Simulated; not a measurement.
Values are calculated unless marked as measured or tabulated.
Initial-state core-level shifts of the mendelevium ion Md2+ when its valence configuration changes from [Rn] 5f13. Level of theory: Dirac Kohn-Sham, PBE, spin-unpolarised, spherical densities, finite nucleus; open shells fill j = l - 1/2 first; Fermi nuclear charge, rms radius 5.89 fm (estimated from 0.836 A^(1/3) + 0.57 fm) (a radial shooting solver on a logarithmic mesh with Libxc functionals). Shifts are changes of the shell-averaged eigenvalues in eV (positive: less bound); the change of the density at the nucleus, which sets a Mossbauer isomer shift, is in e/bohr^3, on a base of 1.328e+07.

| valence | 2s | 3s | 3p | 5d | density at nucleus |
|---|---|---|---|---|---|
| 5f12.5 6d0.5 | -2.670 | -2.836 | -2.836 | -2.666 | +95 |
| 5f12 6d1 | -5.423 | -5.772 | -5.772 | -5.391 | +196 |
| 5f11 7s2 | -15.190 | -15.880 | -15.878 | -14.992 | +1577 |
| 5f12 7s1 | -7.229 | -7.544 | -7.543 | -7.204 | +708 |
| 5f12 7p1 | -8.307 | -8.617 | -8.617 | -8.284 | +276 |
| 5f11.5 6d1.5 | -8.251 | -8.800 | -8.800 | -8.166 | +303 |
| 5f11 6d1 7p1 | -14.150 | -14.881 | -14.879 | -13.977 | +506 |
| 5f11 7p2 | -17.257 | -17.944 | -17.942 | -17.059 | +614 |
| 5f12.5 7p0.5 | -4.060 | -4.207 | -4.207 | -4.066 | +130 |

Timing: 10 timed runs behind this took 0.18 to 0.21 s of wall time each (median 0.19 s), on one thread (processor not recorded).
